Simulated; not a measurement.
Species: Am2+. Configuration: [Rn] 5f6.75 7s0.25 (fractional occupations, a model configuration).

Method: Dirac Kohn-Sham, PBEsol, spin-unpolarised, spherical densities, finite nucleus; open shells are shared between the two j in proportion to 2j + 1; Fermi nuclear charge, rms radius 5.9048 fm; computed with a radial shooting solver on a logarithmic mesh with Libxc functionals.

Energy parts (hartree):
part                       energy
total                 -30488.0362
kinetic                37944.7414
electron-nucleus      -79209.8916
Hartree                11277.5019
exchange-correlation    -500.3879

Orbitals (lengths in bohr, moments of r in powers of bohr; r(max) is where P^2 peaks):
orbital,occ.,eigenvalue (hartree),r(max),<r>,<r^4>,small-component weight
1s1/2,2,-4595.609,0.007667,0.01302,1.654e-07,1.37e-01
2s1/2,2,-869.3639,0.04624,0.05381,0.00002206,3.25e-02
2p1/2,2,-840.3942,0.03266,0.04334,0.00001245,3.28e-02
2p3/2,4,-675.3239,0.04199,0.05398,0.00002484,2.73e-02
3s1/2,2,-222.0904,0.1307,0.1403,0.0007831,1.12e-02
3p1/2,2,-208.6370,0.1207,0.1314,0.0006585,1.12e-02
3p3/2,4,-170.2859,0.1391,0.1505,0.001088,9.60e-03
3d3/2,4,-148.7883,0.1067,0.1295,0.0006826,9.50e-03
3d5/2,6,-141.1450,0.1115,0.1351,0.0007866,9.10e-03
4s1/2,2,-57.99280,0.2904,0.3040,0.01564,4.13e-03
4p1/2,2,-51.82165,0.2858,0.3015,0.01575,4.03e-03
4p3/2,4,-41.65758,0.3213,0.3389,0.02476,3.41e-03
4d3/2,4,-31.78936,0.3085,0.3342,0.02547,3.20e-03
4d5/2,6,-29.93914,0.3185,0.3452,0.02880,3.05e-03
4f5/2,6,-16.94547,0.2687,0.3314,0.02901,2.71e-03
4f7/2,8,-16.44995,0.2731,0.3367,0.03077,2.65e-03
5s1/2,2,-13.43588,0.5979,0.6269,0.2706,1.37e-03
5p1/2,2,-10.97025,0.6128,0.6493,0.3196,1.28e-03
5p3/2,4,-8.46514,0.6854,0.7291,0.5086,1.05e-03
5d3/2,4,-4.83702,0.7345,0.8089,0.8343,8.50e-04
5d5/2,6,-4.46394,0.7579,0.8370,0.9589,8.01e-04
6s1/2,2,-2.39878,1.267,1.386,6.633,3.30e-04
6p1/2,2,-1.68021,1.379,1.546,10.74,2.63e-04
6p3/2,4,-1.28216,1.583,1.792,19.54,1.95e-04
5f5/2,2.89286,-0.65561,0.9472,1.287,9.280,3.77e-04
5f7/2,3.85714,-0.61162,0.9669,1.330,10.89,3.57e-04
7s1/2,0.25,-0.55420,3.071,3.416,243.7,5.58e-05

The highest occupied level is 7s1/2 at -15.081 eV. The electron density at the nucleus is 7.871e+06 e/bohr^3. Summed over all electrons, <r^2> = 58.25 bohr^2, which gives a Langevin (diamagnetic) susceptibility term of -46.1 x 10^-6 cm^3/mol. The density falls to 0.001 e/bohr^3 at r = 3.86 bohr.

Run time: the run behind this needed 0.19 s on one thread of Arm Neoverse V2. The host was shared, so the time is rough.
